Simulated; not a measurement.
# Abstraction of H: C3H4 + GeH(CH3)Br → C3H3 + GeH2(CH3)Br

Species: C3H4 (propyne) `C#CC`, singlet; GeH(CH3)Br, doublet; C3H3 (propargyl radical) `[CH]=C=C`, doublet; GeH2(CH3)Br, singlet. A radical takes H: the energy is the difference in strength between the C–H bond broken and the Ge–H bond made.

Shapes, held fixed at every level: PBE0-D4/def2-TZVP. Programs: an electronic-structure code. The zero-point and thermal change to 298 K, harmonic and unscaled (PBE0-D4/def2-TZVP), is -14.0 kJ/mol.

Estimate ΔH(298 K) of this reaction.

B2PLYP/def2-TZVPP gives ΔH(298 K) = +30.7 kJ/mol; the levels span 0.0 to +34.1. They disagree on the sign: 6 of 7 are positive. The median of the levels is +29.4. No measured value is set beside it here. Spin contamination: C3H3 (⟨S²⟩ up to 0.96). Open shells run unrestricted. Relativity is left out for Br, Ge. Outer-core shells of Br, Ge are correlated, in sets that cover them unevenly. Core time is wall time times threads, on shared x86 and Arm servers, and rough.

```json
{"level": "HF/def2-TZVPP", "kind": "Hartree–Fock", "ΔH(298 K) (kJ/mol)": "0.0", "core time (sum over the molecules)": "–"}
{"level": "SPW92/def2-TZVPP", "kind": "LDA", "ΔH(298 K) (kJ/mol)": "+34.1", "core time (sum over the molecules)": "12 s"}
{"level": "PBE-D4/def2-TZVPP", "kind": "GGA", "ΔH(298 K) (kJ/mol)": "+29.4", "core time (sum over the molecules)": "17 s"}
{"level": "r2SCAN0-D4/def2-TZVPP", "kind": "global hybrid", "ΔH(298 K) (kJ/mol)": "+16.3", "core time (sum over the molecules)": "36 s"}
{"level": "wB97M-V/def2-TZVPP", "kind": "range-separated hybrid", "ΔH(298 K) (kJ/mol)": "+33.4", "core time (sum over the molecules)": "74 s"}
{"level": "wB97X-V/def2-TZVPP", "kind": "range-separated hybrid", "ΔH(298 K) (kJ/mol)": "+25.1", "core time (sum over the molecules)": "55 s"}
{"level": "B2PLYP/def2-TZVPP", "kind": "double hybrid", "ΔH(298 K) (kJ/mol)": "+30.7", "core time (sum over the molecules)": "35 s"}
```

Run times: 32 timed runs behind this (inputs of 6 to 8 atoms) took 0.4 to 85 s of wall time each (median 2.6 s), on 4 threads of various AMD EPYC and Arm Neoverse processors. Of these: PBE-D4/def2-TZVPP single point (4 runs), 0.7 to 1.7 s each; r2SCAN0-D4/def2-TZVPP single point (4 runs), 1.4 to 3.9 s each; wB97X-V/def2-TZVPP single point (4 runs), 2.1 to 6 s each; wB97M-V/def2-TZVPP single point (4 runs), 2.6 to 8.5 s each; PBE0-D4/def2-TZVP vibrational analysis (4 runs), 18 to 85 s each. Each time covers all that its run computed. The hosts were shared with other jobs. The program was a development build.
